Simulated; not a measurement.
Isolated molecules relaxed with PBE0-D4/def2-TZVP; ΔE leaves out vibrations. CCSD(T)/CBS adds triple-zeta CCSD(T) − MP2 to the extrapolated MP2 energy (def2 sets, frozen cores). DFT in def2-TZVPP. B3LYP here is the variant with VWN-RPA as its local correlation; programs differ in this. def2 core potentials past Kr. For Se, Sn outer-core shells are correlated without core-valence functions, which leaves a few kJ/mol of doubt a bond. Scalar relativity is left out up to krypton. Each species was taken in one conformer, which may not be the lowest.

`[CH3][SnH2][SiH3]` + `CC[SeH]` → `CC[Se][SiH3]` + `[CH3][SnH3]`  (cleavage of the Si–Sn bond)

Question: Is it downhill or uphill in electronic energy at CCSD(T)/CBS, and by how much? (Estimate.)

Answer: Computed: Downhill: ΔE = -7.1 kcal/mol.

Question: What do these levels give: r2SCAN, B3LYP, BHLYP, HF/def2-SVP, HF/def2-TZVPP, SCS-MP2/def2-TZVPP? (Best estimate.)

Answer: Computed: r2SCAN -7.3, B3LYP -6.5, BHLYP -7.5, HF/def2-SVP -7.4, HF/def2-TZVPP -8.8, SCS-MP2/def2-TZVPP -8.4 kcal/mol.

Largest T1 diagnostic among the species: 0.012.

From BLYP to BHLYP (50 % exact exchange), in def2-TZVPP and without D4, ΔE moves by −1.8 kcal/mol. Leaving LDA and LC-ωPBE aside and taking each functional with its dispersion term where it has one, the values, not all of them listed here, spread over 2.4 kcal/mol, from B97M-V to PBE-D4. At CCSD(T), def2-SVP lies +1.3 kcal/mol from the extrapolated value and def2-TZVPP −0.2 kcal/mol.

Wall-clock times of runs on species here (8 to 12 atoms): PBE-D4/def2-TZVPP single point (4 runs), 0.9 to 3.4 s each; PBE0-D4/def2-TZVPP single point (4 runs), 0.95 to 3.8 s each; PBE0-D4/def2-TZVP relaxation (4 runs), 4.8 to 26 s each; PBE0-D4/def2-TZVP vibrational analysis (4 runs), 30 s to 3.2 min each. They ran on 2 to 4 threads of Arm Neoverse V1 (where recorded). Some hosts were shared with other jobs. The program was a development build.
